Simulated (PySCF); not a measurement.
Finite-field polarisability of C⁺ (carbon, charge +1)

[He] 2s2 2p1, 2P determinant. All numbers are calculated (PySCF 2.14, the spin-free X2C one-electron Hamiltonian (Gaussian nucleus), in dyall-acv3z (15s9p4d2f, 76 functions)). Frozen: 1s2. Energy changes in a uniform field (μhartree):

| axis | F (au) | HF | MP2 | CCSD | CCSD(T) |
| --- | --- | --- | --- | --- | --- |
| x | 0.0056 | -99.864 | -88.948 | -88.592 | -88.625 |
| x | 0.0112 | -399.439 | -356.002 | -354.433 | -354.562 |
| y | 0.0057 | -99.790 | -94.364 | -91.231 | -91.213 |
| y | 0.0114 | -399.221 | -377.553 | -365.035 | -364.961 |

By symmetry the remaining axis equals x.

Q: Derive α along x at CCSD(T) from the two fields.

A: With ΔE = −αF²/2 − γF⁴/24, α = −(16 ΔE(F) − ΔE(2F))/(6F²) = 5.652 bohr³.

Q: And the mean polarisability at each level?

A: The components xx, yy, zz at CCSD(T) are 5.652, 5.614, 5.652, the third axis being equal by symmetry to one of the two computed. Means: HF 6.293, MP2 5.717, CCSD 5.638, CCSD(T) 5.639 bohr³.
